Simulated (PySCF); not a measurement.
Isomers of C3H5FSSi, mass 119.987 u with the commonest isotopes. Level of theory: PBE0/def2-SVPD in PySCF (dipole) on a GFN2-xTB geometry, gas phase. One conformer each, none proved a minimum here; rigid rotors.

Problem. Order these by rotational constant B, smallest first.
A. `F[C@H]1[SiH2]C(S1)=C`
B. `F[Si@@H]1CC=CS1`
C. `[F:1][C@@H:2]1[SiH2:3][CH:4]=[CH:5][S:6]1` with F1–C2–Si3–C4 -109°, C2–Si3–C4–C5 -6°, C4–C5–S6–C2 7°, F1–C2–S6–C5 110°

Solution. A (2093 MHz), B (2251 MHz), C (2730 MHz).

Problem. Order these by dipole moment, smallest first.
A. `F[Si@@H]1CC=CS1`
B. `[F:1][C@@H:2]1[SiH2:3][CH:4]=[CH:5][S:6]1` with F1–C2–Si3–C4 -109°, C2–Si3–C4–C5 -6°, C4–C5–S6–C2 7°, F1–C2–S6–C5 110°
C. `C=C1[SiH2][C@H](F)S1`

Solution. B (2.10 D), C (2.34 D), A (2.50 D).

| SMILES | point group | Ia (u·Å²) | Ib (u·Å²) | Ic (u·Å²) | κ | μa (D) | μb (D) | μc (D) |
| --- | --- | --- | --- | --- | --- | --- | --- | --- |
| C=C1[SiH2][C@H](F)S1 | C1 | 143.41 | 241.51 | 350.68 | -0.37 | 1.14 | 1.80 | 0.96 |
| F[Si@@H]1CC=CS1 | C1 | 141.56 | 224.52 | 326.57 | -0.30 | 1.09 | 2.05 | 0.94 |
| F[C@@H]1[SiH2]C=CS1 | C1 | 177.33 | 185.12 | 322.75 | 0.81 | 1.52 | 1.23 | 0.77 |

Timing: 3 timed runs behind this (TDDFT PBE0/def2-SVPD; inputs of 11 atoms) took 41 to 45 s of wall time each, on one thread of Arm Neoverse N1. The hosts were shared, so the times are rough.
